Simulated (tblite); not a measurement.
Input of a run (GFN2-xTB geometry optimisation, gas phase (tblite 0.8.0)), started from a force field or distance geometry:
```
{"job": {"kind": "relax", "xc": "GFN2-xTB", "basis": "xTB"}, "charge": 0, "multiplicity": 1}
C     -2.554400     2.040800    -1.069000
C     -1.890700     1.059700    -0.996400
C     -1.053300    -0.161500    -0.892700
C     -1.547300    -1.140300     0.149200
N     -0.394300    -1.969000     0.398000
C      0.769500    -1.338900    -0.004800
O      1.889200    -1.822100     0.096300
C      0.431400     0.050900    -0.534500
S      0.771400     1.308300     0.757300
C      2.569100     1.196900     0.815300
H     -3.159200     2.925100    -1.136000
H     -1.101700    -0.669600    -1.869800
H     -2.379000    -1.768300    -0.186400
H     -1.827700    -0.673600     1.099900
H     -0.383300    -2.867600     0.839300
H      1.004100     0.272200    -1.426000
H      2.962800     2.039000     1.400100
H      2.888700     0.266600     1.295600
H      2.994800     1.260700    -0.189600
```

Output (eV, eV/Å):
```
step      E/eV     max force
  0    -809.47083    2.234
  1    -809.47181    5.186
  2    -809.59467    1.073
  3    -809.61490    0.887
  4    -809.62613    0.381
  5    -809.63349    0.261
  6    -809.63977    0.227
  7    -809.64455    0.179
  8    -809.64848    0.156
  9    -809.65252    0.157
 10    -809.65528    0.119
 11    -809.65742    0.103
 12    -809.65936    0.104
 13    -809.66144    0.123
 14    -809.66356    0.100
 15    -809.66562    0.108
 16    -809.66741    0.112
 17    -809.66881    0.086
 18    -809.66993    0.081
 19    -809.67102    0.082
 20    -809.67232    0.129
 21    -809.67383    0.148
 22    -809.67530    0.108
 23    -809.67653    0.083
 24    -809.67765    0.079
 25    -809.67889    0.116
 26    -809.68032    0.133
 27    -809.68170    0.095
 28    -809.68274    0.073
 29    -809.68351    0.064
 30    -809.68421    0.063
 31    -809.68491    0.076
 32    -809.68548    0.056
 33    -809.68592    0.044
 34    -809.68631    0.049
 35    -809.68680    0.057
 36    -809.68748    0.074
 37    -809.68838    0.102
 38    -809.68939    0.107
 39    -809.69028    0.075
 40    -809.69091    0.052
 41    -809.69135    0.047
 42    -809.69176    0.068
 43    -809.69220    0.072
 44    -809.69263    0.058
 45    -809.69297    0.052
 46    -809.69321    0.050
 47    -809.69345    0.047
 48    -809.69375    0.049
 49    -809.69406    0.058
 50    -809.69435    0.051
 51    -809.69457    0.032
 52    -809.69478    0.028
 53    -809.69492    0.033
 54    -809.69513    0.041
 55    -809.69528    0.035
 56    -809.69544    0.027
 57    -809.69562    0.034
 58    -809.69588    0.039
 59    -809.69620    0.043
 60    -809.69657    0.047
 61    -809.69697    0.048
 62    -809.69735    0.049
 63    -809.69765    0.053
 64    -809.69790    0.046
 65    -809.69816    0.053
 66    -809.69848    0.050
 67    -809.69878    0.036
 68    -809.69893    0.022
 69    -809.69897    0.023
 70    -809.69906    0.031
 71    -809.69915    0.033
 72    -809.69926    0.025
 73    -809.69933    0.017
 74    -809.69939    0.016
 75    -809.69945    0.020
 76    -809.69950    0.021
 77    -809.69954    0.012
 78    -809.69956    0.009
```

Problem. Summarise the run.

Solution. The energy falls by 22.1 kJ/mol over 78 L-BFGS steps, the largest force on an atom goes from 2.23 to 0.009 eV/Å, and the atoms move by 0.198 Å rms after alignment. The bond that changes most is C2–C3 (alkyne carbon to propargylic carbon), which shortens by 0.038 Å. Bonds longer at the end by more than 0.005 Å: 6 of 19; shorter: 8. Among the angles that change most is C4–N5–H15, from 126.9° to 122.4°. Among the dihedrals that turn most is C8–S9–C10–H18, from -72° to -51°. The energy never rose by more than 1e-5 eV on the way. The first step brought 0 % of the lowering.

Problem. What are the final bond lengths?

Solution. C1≡C2 1.196 Å, C2–C3 1.447 Å, C3–C4 1.541 Å, C4–N5 1.442 Å, N5–C6 1.349 Å, C6=O7 1.210 Å, C6–C8 1.521 Å, C8–S9 1.844 Å, S9–C10 1.813 Å, C3–C8 1.532 Å, C1–H11 1.049 Å, C3–H12 1.097 Å, C4–H13 1.092 Å, C4–H14 1.098 Å, N5–H15 1.007 Å, C8–H16 1.089 Å, C10–H17 1.085 Å, C10–H18 1.087 Å, C10–H19 1.087 Å. Numbering counts from 1 in the input's order; the species is `C#C[C@@H]1CNC(=O)[C@@H]1SC`.

Hardware: one thread of an Arm Neoverse V1, no GPU (shared host). Cost: 0.61 s.

Its GFN2-xTB frequencies are all real (lowest 66 cm⁻¹). One conformer, not necessarily the lowest.

The numbers are calculated, not measured.
